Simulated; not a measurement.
The gradient vanishes at this geometry of C2H5FSi2 (drawn as FC1=C([SiH3])[SiH2]1) (point group Cs).

```xyz
10

F     -1.2463    -2.0904    -0.7705
C     -1.1194    -0.8461    -0.3069
C     -0.0738    -0.0775    -0.0283
Si     1.7816    -0.0981    -0.0509
Si    -1.7156     0.7342     0.2879
H      2.2939     1.2041     0.4312
H      2.2735    -0.3299    -1.4296
H      2.2917    -1.1742     0.8314
H     -2.2336     0.9121     1.6609
H     -2.2520     1.7657    -0.6250
```
Charge 0, spin multiplicity 1.

Q: A frequency calculation with B3LYP (VWN5)/def2-TZVP, restricted follows. What does it show?

A: First-order saddle, 65i cm⁻¹. Harmonic wavenumbers (cm⁻¹): 65i, 126, 180, 300, 418, 504, 552, 622, 662, 672, 694, 756 (the lowest ones). The lowest imaginary mode moves mainly H8, H7, H6. Stepping along it and relaxing lowers the energy by 1.92 kJ/mol: the bonds are kept (that point against this one: another conformation, C–C–Si–H torsions 0/103/105/121° against 60/103/105°), and the point group is then Cs (minimum).
